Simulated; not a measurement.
Trial structure: Li3O, start arrangement: rhombus, atoms in the order Li-O-Li-Li.

```xyz
4

Li     0.0000     1.1470     0.0000
O      1.9958     0.0000     0.0000
Li     0.0000    -1.1470     0.0000
Li    -1.9958     0.0000     0.0000
```
Charge 0, spin multiplicity 2.

Task: What does the optimisation end at, by r2SCAN0/def2-TZVP, unrestricted?

Result: After 17 energy evaluations the energy has fallen by 107.0 kcal/mol and the atoms rearrange to a network that is planar, 6 bonds (3 Li with 3 neighbours, 1 O with 3 neighbours). Against the start: Newly counted as bonds: O2–Li4 (3.99 → 1.67 Å). The end point (D3h): minimum.

Final geometry:
```xyz
4

Li     0.8333     1.4470     0.0000
O      0.0015     0.0000     0.0000
Li     0.8332    -1.4471     0.0000
Li    -1.6679     0.0000     0.0000
```

At the end point <S²> = 0.75. The multiplicity was held at 2; other spin states were not compared, and one may lie lower. Bonds are judged by distance (1.2 times the sum of covalent radii, 1.32 for bridging hydrogen, 1.5 where pieces are held stiffly; atoms across a flat four-ring of two O, N, S or halogen bridges, and doubly bridged s-block atoms, are not joined).
